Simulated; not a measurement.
# Ligand exchange: SiH2(CH3)Br + CHF3O → SiH2(CH3)(OH) + CBrF3

Species: SiH2(CH3)Br, singlet; CHF3O `OC(F)(F)F`, singlet; SiH2(CH3)(OH), singlet; CBrF3 (bromofluoroform) `FC(F)(F)Br`, singlet. The partners trade Br for OH: Si–Br and C–OH bonds give way to Si–OH and C–Br.

Shapes, held fixed at every level: PBE0-D4/def2-TZVP. Flexible molecules stand in one conformer, not always the lowest. Programs: an electronic-structure code. The zero-point and thermal change to 298 K, harmonic and unscaled (PBE0-D4/def2-TZVP), is -4.1 kJ/mol.

```json
{"level": "HF/def2-SVP", "kind": "Hartree–Fock", "ΔH(298 K) (kJ/mol)": "+116.4", "less CCSD(T)/def2-TZVPP": "+56.7"}
{"level": "HF/def2-TZVPP", "kind": "Hartree–Fock", "ΔH(298 K) (kJ/mol)": "+81.7", "less CCSD(T)/def2-TZVPP": "+22.0"}
{"level": "SPW92/def2-TZVPP", "kind": "LDA", "ΔH(298 K) (kJ/mol)": "+59.7", "less CCSD(T)/def2-TZVPP": "0.0"}
{"level": "r2SCAN-D4/def2-TZVPP", "kind": "meta-GGA", "ΔH(298 K) (kJ/mol)": "+58.3", "less CCSD(T)/def2-TZVPP": "-1.4"}
{"level": "BHLYP-D4/def2-TZVPP", "kind": "global hybrid", "ΔH(298 K) (kJ/mol)": "+65.9", "less CCSD(T)/def2-TZVPP": "+6.2"}
{"level": "B2PLYP/def2-TZVPP", "kind": "double hybrid", "ΔH(298 K) (kJ/mol)": "+54.8", "less CCSD(T)/def2-TZVPP": "-4.9"}
{"level": "MP2/def2-TZVPP", "kind": "perturbation theory", "ΔH(298 K) (kJ/mol)": "+58.2", "less CCSD(T)/def2-TZVPP": "-1.5"}
{"level": "CCSD(T)/def2-TZVPP", "kind": "coupled cluster or CI", "ΔH(298 K) (kJ/mol)": "+59.7", "less CCSD(T)/def2-TZVPP": "0.0"}
```

The highest level, CCSD(T)/def2-TZVPP, gives ΔH(298 K) = +59.7 kJ/mol; the levels span +54.8 to +116.4. The column of differences is taken from that level and isn't an error. No measured value is set beside it here. Relativity is left out for Br unless named. Correlated rows may include outer-core shells of Br, which these sets cover unevenly.

Cost: 28 timed runs behind this (inputs of 5 to 9 atoms) took 0.55 s to 2.1 min of wall time each (median 2.6 s), on 2 to 4 threads of Arm Neoverse V2 (where recorded). Of these: BHLYP-D4/def2-TZVPP single point (4 runs), 1.2 to 6.5 s each; CCSD(T)/def2-SVP single point (4 runs), 1.4 to 4.7 s each; CCSD(T)/def2-TZVPP single point (4 runs), 18 to 56 s each; PBE0-D4/def2-TZVP vibrational analysis (4 runs), 26 s to 2.1 min each. The times give a sense of scale, and aren't a controlled comparison. Some hosts were shared, and the program was a development build.
